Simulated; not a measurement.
The thorium ion Th+, configuration [Rn] 6d1 7s2 (the NIST ground configuration).

Method: scalar-relativistic Kohn-Sham, LDA (Slater exchange, Perdew-Wang correlation), spin-polarised, spherical densities, point nucleus; open shells are filled with parallel spins first (spin-orbit coupling, left out, can overturn this in heavy ions); computed with a radial shooting solver on a logarithmic mesh with Libxc functionals.

Energy parts (Ry):
total: -52868.0552
kinetic: 61681.2584
electron-nucleus: -133366.8972
Hartree: 19697.4945
exchange-correlation: -879.9109

Orbitals (lengths in bohr, moments of r in powers of bohr; <r^-3> diverges for s and p1/2):
| orbital | occ. | eigenvalue (Ry) | <r^-3> |
|---|---|---|---|
| 1s up | 1 | -8084.041 | - |
| 1s down | 1 | -8084.041 | - |
| 2s up | 1 | -1499.599 | - |
| 2s down | 1 | -1499.598 | - |
| 2p up | 3 | -1254.895 | 43280 |
| 2p down | 3 | -1254.894 | 43280 |
| 3s up | 1 | -376.2407 | - |
| 3s down | 1 | -376.2401 | - |
| 3p up | 3 | -307.9628 | 10410 |
| 3p down | 3 | -307.9621 | 10410 |
| 3d up | 5 | -246.7957 | 1179 |
| 3d down | 5 | -246.7948 | 1179 |
| 4s up | 1 | -94.95029 | - |
| 4s down | 1 | -94.94920 | - |
| 4p up | 3 | -72.63353 | 2704 |
| 4p down | 3 | -72.63245 | 2704 |
| 4d up | 5 | -49.53714 | 277.7 |
| 4d down | 5 | -49.53588 | 277.7 |
| 4f up | 7 | -24.79110 | 61.18 |
| 4f down | 7 | -24.78977 | 61.19 |
| 5s up | 1 | -21.38333 | - |
| 5s down | 1 | -21.37996 | - |
| 5p up | 3 | -14.56120 | 623.1 |
| 5p down | 3 | -14.55786 | 623.1 |
| 5d up | 5 | -7.24210 | 51.22 |
| 5d down | 5 | -7.23833 | 51.23 |
| 6s up | 1 | -3.94847 | - |
| 6s down | 1 | -3.93276 | - |
| 6p up | 3 | -2.27381 | 105.7 |
| 6p down | 3 | -2.24826 | 106.8 |
| 6d up | 1 | -0.72689 | 4.785 |
| 6d down | 0 | -0.69374 | 4.758 |
| 7s up | 1 | -0.76863 | - |
| 7s down | 1 | -0.74250 | - |

The highest occupied level is 6d up at -9.890 eV. The density falls to 0.001 e/bohr^3 at r = 5.09 bohr. For comparison, the ionisation energy in NIST's Atomic Spectra Database is 12.1 eV (measured). In exact Kohn-Sham theory the highest level is minus the ionisation energy, but local and semilocal functionals leave it too shallow, through self-interaction and a potential that decays too fast; potentials with the right tail come closer. Summed over all electrons, <r^2> = 88.72 bohr^2, which gives a Langevin (diamagnetic) susceptibility term of -70.3 x 10^-6 cm^3/mol. Spin moment in Bohr magnetons: 1.

Time and hardware: the run behind this needed 0.35 s of wall time on one thread (processor not recorded).
